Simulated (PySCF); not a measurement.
# Field gradients at the hydrogen positions

Compound: C₅H₉N₂O (charge +1).
Z-matrix (Å and degrees, GFN2-xTB geometry), rows numbered from 1:
```
C 
O   1  1.4250
C   2  1.3188  1  117.36
C   3  1.3746  2  134.38  1     0.01
N   4  1.3675  3  106.33  2  -180.00
C   5  1.3262  4  109.44  3    -0.02
N   6  1.3335  5  108.80  4     0.02
C   7  1.4388  3  123.86  2    -0.01
H   1  1.0914  2  110.84  3   -61.08
H   1  1.0914  2  110.81  3    61.30
H   1  1.0873  2  105.54  3  -179.86
H   4  1.0696  3  130.86  2     0.06
H   5  1.0109  4  124.78  3   179.94
H   6  1.0725  5  126.01  4  -179.98
H   8  1.0905  7  109.67  3    59.39
H   8  1.0904  7  109.64  3   -59.21
H   8  1.0868  7  109.86  3  -179.87
```

Level: PBE0/pcSseg-1 (PySCF, non-relativistic); Q(2H) = 0.00286 b; rigid geometry, the same for H and D, with no vibrational averaging.

Question: Rank these positions by the coupling χzz of a deuteron there, largest first.
A. H14 (aromatic hydrogen)
B. H13 (N–H hydrogen)
C. H16 (methyl hydrogen)
D. H12 (aromatic hydrogen)
E. H17 (methyl hydrogen)

Answer: B (257 kHz), D (228 kHz), A (219 kHz), E (203 kHz), C (197 kHz).

Question: What are Vzz, η and χzz (234.96 MHz × Q × Vzz) at all hydrogens?

Answer: 
```csv
atom,bonded to,bond length (Å),Vzz (au),η,χzz (kHz)
H9,C1,1.091,0.2920,0.10,196
H10,C1,1.091,0.2919,0.10,196
H11,C1,1.087,0.2988,0.09,201
H12,C4,1.070,0.3399,0.14,228
H13,N5,1.011,0.3825,0.14,257
H14,C6,1.073,0.3258,0.12,219
H15,C8,1.090,0.2933,0.09,197
H16,C8,1.090,0.2934,0.09,197
H17,C8,1.087,0.3018,0.11,203
```

Question: Average by the element that carries the hydrogen.

Answer: on C: 205 kHz over 8 positions, mean bond length 1.085 Å; on N: 257 kHz over 1 position, mean bond length 1.011 Å.

Question: How does χzz go with the bond length over the 8 C–H bonds?

Answer: A straight-line fit has a slope of -13.7 kHz for each 0.01 Å, with a correlation coefficient of -0.99, over lengths from 1.070 to 1.091 Å. The longer bonds have the smaller couplings here.

The structure is a single GFN2-xTB conformer in the gas phase; no vibrational or solvent corrections. GFN2-xTB bond lengths can be off by several hundredths of an ångström, more for odd bonds, and the gradients follow them. With so small a basis the couplings can be 20 % off.

These values come from a run that also computed NMR shieldings. On Arm Neoverse V1, one thread, on a shared host, this took 24 s of wall time and 0.82 GiB of memory at its peak.
